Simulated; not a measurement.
A nudged elastic band was laid between two geometries of CH4BFO + H2 (10 atoms, charge 0, multiplicity 1).

Level of theory: RKS revPBE-D4/6-31G*.

```json
{
  "movable images": "7",
  "climbing image": "yes",
  "spring": "5.0 eV/Å²",
  "optimiser": "quadratic models (default)",
  "start path": "through a guess of the saddle point",
  "force threshold": "0.05 eV/Å",
  "iteration limit": "60",
  "end points": "relaxed"
}
```

Image 0:

```xyz
10
Properties=species:S:1:pos:R:3
B 0.081 -0.538 0.036
O 0.035 -0.253 1.381
H -0.863 -0.424 1.733
C 1.405 -0.331 -0.793
H 1.669 -1.246 -1.353
H 1.263 0.463 -1.550
H 2.257 -0.048 -0.156
F -1.052 -0.992 -0.565
H -0.162 3.194 1.206
H -0.058 2.457 1.291
```

Image 8:

```xyz
10
Properties=species:S:1:pos:R:3
B 0.044 0.600 -0.200
O 0.131 0.192 1.683
H -0.601 -0.464 1.700
C 1.366 -0.080 -0.755
H 1.382 -1.176 -0.604
H 1.442 0.095 -1.846
H 2.277 0.344 -0.298
F -1.165 -0.039 -0.451
H -0.039 1.812 -0.079
H -0.263 0.997 2.080
```

Task: What changes between the two ends?

Result: Bonds broken: B1–O2, H9–H10. Bonds formed: B1–H9, O2–H10. CH4BFO + H2 becomes CH4BF + H2O.

Task: What energy profile does the band end with?

Result: The run converged. The highest image is number 5 of 0 to 8, 46.7 kcal/mol above the first end and 19.1 kcal/mol above the last; the last end lies 27.6 kcal/mol above the first. Neighbouring images differ by up to 1.3 eV, so the band resolves the path poorly. A vibrational analysis at the climbing image gives one clearly imaginary mode, 1283i cm⁻¹: a first-order saddle point. The orbitals stay closed-shell, which can raise the energy where a bond breaks towards radicals; this wasn't checked here.

| image | path coordinate (Å) | energy (kcal/mol) | B1–O2 (Å) | H9–H10 (Å) | B1–H9 (Å) |
| --- | --- | --- | --- | --- | --- |
| 0 | 0.00 | 0.0 | 1.38 | 0.75 | 3.92 |
| 1 | 0.64 | 0.1 | 1.37 | 0.75 | 3.55 |
| 2 | 1.27 | 0.7 | 1.38 | 0.75 | 3.06 |
| 3 | 1.91 | 3.4 | 1.38 | 0.75 | 2.51 |
| 4 | 2.55 | 17.2 | 1.41 | 0.77 | 1.93 |
| 5 | 3.19 | 46.7 | 1.62 | 1.06 | 1.41 |
| 6 | 3.66 | 33.7 | 1.83 | 1.58 | 1.25 |
| 7 | 4.14 | 28.0 | 1.92 | 2.13 | 1.23 |
| 8 | 4.62 | 27.6 | 1.93 | 2.32 | 1.22 |

Task: What is the geometry of the highest image?

Result: 
```xyz
10
Properties=species:S:1:pos:R:3
B 0.025 0.284 0.038
O 0.102 -0.004 1.633
H -0.806 -0.282 1.889
C 1.387 -0.029 -0.698
H 1.544 -1.124 -0.736
H 1.384 0.344 -1.737
H 2.255 0.413 -0.180
F -1.178 -0.157 -0.455
H -0.088 1.666 0.270
H -0.053 1.169 1.207
```

The run took 4.3 min on 1 thread of Arm Neoverse V1, with other jobs on the host, peak memory 0.13 GiB.
